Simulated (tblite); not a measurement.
Compound: C2H12GeOSi2.
SMILES with atom numbers: `[CH3:1][CH2:2][O:3][SiH2:4][SiH2:5][GeH3:6]` (hydrogens: H7, H8, H9 on C1; H10, H11 on C2; H12, H13 on Si4; H14, H15 on Si5; H16, H17, H18 on Ge6)

Structure used (GFN2-xTB), in Å, numbered top down from 1:
```xyz
18
C2H12GeOSi2 angstrom
C     -2.033    1.439   -0.219
C     -1.897   -0.056   -0.453
O     -0.558   -0.437   -0.314
Si     0.046   -1.926   -0.031
Si     2.222   -1.183   -0.045
Ge     2.062    1.086   -0.606
H     -3.061    1.751   -0.378
H     -1.737    1.683    0.798
H     -1.381    1.976   -0.904
H     -2.233   -0.315   -1.465
H     -2.516   -0.612    0.261
H     -0.538   -2.459    1.211
H     -0.407   -2.861   -1.076
H      3.075   -1.895   -1.006
H      2.907   -1.339    1.245
H      3.356    1.843   -0.796
H      1.342    1.371   -1.892
H      1.342    1.942    0.394
```

Level: GFN2-xTB in tblite, geometry and Hessian alike; calculated harmonic values, unscaled, isolated species. Errors from tens to a few hundred cm⁻¹ against measured bands are possible. Modes of hydrogen on germanium and silicon can be 10 to 20 % off. One conformer, not necessarily the lowest.

Harmonic wavenumbers (cm⁻¹): 28.2, 50.4, 61.6, 107.6, 128.6, 163.4, 218.4, 242.0, 324.7, 357.4, 364.9, 373.8, 396.1, 448.0, 479.3, 540.0, 592.3, 596.5, 717.8, 764.3, 795.9, 831.2, 835.2, 858.1, 895.4, 904.4, 991.9, 1099.1, 1137.2, 1150.2, 1268.0, 1346.9, 1399.4, 1473.6, 1490.3, 1492.5, 1889.2, 1978.5, 2011.8, 2133.3, 2177.7, 2185.2, 2187.4, 2893.7, 2919.7, 3036.6, 3040.9, 3044.2.

A = 1663, B = 1012, C = 652.0 MHz; mass 181.964 u (most abundant isotopes); point group C1, symmetry number 1.

Zero-point energy?

Half the sum of the wavenumbers: 27211 cm⁻¹ = 77.80 kcal/mol.

Entropy at 273.15 K, 1 bar (ideal gas, RRHO, classical rotation)?

Translation 41.09, rotation 29.80, vibration 35.17: S = 106.1 cal/(mol K).

And Cp and H(273.15 K) − H(0)?

Cp = 41.22 cal/(mol K), of which vibrations give 33.27 (their classical limit is 48 R = 95.4); H(273.15 K) − H(0) = 7.01 kcal/mol without the zero-point energy, 4.84 from vibrations.

What must be added to the electronic energy to get the Gibbs energy at 273.15 K and 1 bar?

ZPE + [H(273.15 K) − H(0)] − T·S = 77.80 + 7.01 − 28.97 = 55.84 kcal/mol.

Which modes carry the vibrational entropy at 273.15 K?

28.2 cm⁻¹: 5.78; 50.4 cm⁻¹: 4.63; 61.6 cm⁻¹: 4.23; 107.6 cm⁻¹: 3.14; 128.6 cm⁻¹: 2.80; 163.4 cm⁻¹: 2.35 cal/(mol K); the other 42 give 12.25 together.

How do the functions run with temperature in this model?

| T (K) | S (cal/(mol K)) | Cp (cal/(mol K)) | H − H(0) (kcal/mol) | G − H(0) (kcal/mol) | ln q(vib) |
| --- | --- | --- | --- | --- | --- |
| 50 | 63.1 | 15.4 | 0.57 | -2.58 | 1.12 |
| 100 | 75.7 | 21.7 | 1.50 | -6.07 | 2.91 |
| 298.15 | 109.8 | 43.7 | 8.07 | -24.66 | 9.60 |
| 373.15 | 120.3 | 50.3 | 11.60 | -33.30 | 11.98 |
| 500 | 136.4 | 59.7 | 18.60 | -49.60 | 15.82 |
| 750 | 163.3 | 73.0 | 35.30 | -87.17 | 22.78 |
| 1000 | 185.6 | 81.6 | 54.70 | -130.86 | 28.99 |

q(vib) and H(0) count from the zero-point level.

Blend soft modes into free rotors: weight 1/[1 + (100 cm⁻¹/ν̃)⁴] for the oscillator and the rest for a rotor with moment μB/(μ + B), μ = h/(8π²ν), B = 10⁻⁴⁴ kg m². What vibrational entropy results?

31.22 cal/(mol K) in place of 35.17, which changes −T·S at 273.15 K by +1.08 kcal/mol.

Hindered rotation and anharmonicity are outside this model. Other conformers, if any are populated, would add a mixing term that is left out. The structure is chiral; the term R ln 2 for an equal mix with its mirror image is left out.

Time and hardware: the GFN2-xTB harmonic vibrations run behind this (18 atoms in its input) took 0.81 s (wall time) on one thread of Arm Neoverse V1. The host was shared, so the time is rough.
